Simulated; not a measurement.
Reactions of AsH$_{5}$OSi (`O[AsH][SiH3]`).

Calculated with an electronic-structure code (gas phase, PBE0-D4/def2-TZVP geometries, no zero-point term in ΔE). CCSD(T)/CBS adds triple-zeta CCSD(T) − MP2 to the extrapolated MP2 energy (def2 sets, frozen cores). This one scheme is used for every species, atoms too. No spin–orbit coupling; open shells (•) take unrestricted orbitals. Spin–orbit coupling would lower the free atoms: a little for O, Si. For As, Ge outer-core shells are correlated without core-valence functions, so the limit isn't a true one: a few kJ/mol of doubt a bond, and 10 to 20 or more in all where bonds break to atoms. Scalar relativity is left out up to krypton. Each species was taken in one conformer, which may not be the lowest.

```
                                                            reaction  HF/CBS(def2) (eV)  CCSD/CBS(def2) (eV)  MP2/CBS(def2) (eV)  CCSD(T)/CBS(def2) (eV)
                         `O[AsH][SiH3]` + CH₃NH₂ → `CN[AsH]O` + SiH₄               0.07                 0.10                0.04                    0.09
                                    `O[AsH][SiH3]` → `[SiH3]O[AsH2]`              -0.99                -0.75               -0.74                   -0.72
             `O[AsH][SiH3]` + `[SiH3]S` → `[SiH3]S[AsH][SiH3]` + H₂O              -0.47                -0.69               -0.83                   -0.73
             `O[AsH][SiH3]` + `C[SiH3]` → `[SiH3]C[AsH][SiH3]` + H₂O               0.11                -0.14               -0.24                   -0.17
                              `O[AsH][SiH3]` → As• + 5 H• + O• + Si•              16.16                23.39               23.64                   23.74
`O[AsH][SiH3]` + `N=C1C[SiH2]1` → `[SiH3]/N=C1\C[SiH2]1` + `O[AsH2]`              -0.24                -0.12               -0.16                   -0.11
   `O[AsH][SiH3]` + `C[NH][GeH3]` → `C[N]([SiH3])[GeH3]` + `O[AsH2]`              -0.42                -0.35               -0.38                   -0.34
                              `O[AsH][SiH3]` + H₂ → `O[AsH2]` + SiH₄              -0.28                -0.02                0.09                    0.03
                `O[AsH][SiH3]` + `OBOCF` → `FCOBO[SiH3]` + `O[AsH2]`              -0.92                -0.69               -0.67                   -0.66
                             `O[AsH][SiH3]` + NH₃ → `N[AsH]O` + SiH₄               0.08                 0.21                0.19                    0.21
```

Largest T1 diagnostic: 0.014, for `[SiH3]/N=C1\C[SiH2]1`.

Wall-clock times of runs on species here (2 to 13 atoms): PBE0-D4/def2-TZVP relaxation (20 runs), 0.15 s to 3 min each; PBE0-D4/def2-TZVP vibrational analysis (16 runs), 0.15 s to 9.5 min each. They ran on 2 to 4 threads of various AMD EPYC, Arm Neoverse and Intel Xeon processors (where recorded). Some hosts were shared, so the times are rough. The program was a development build.
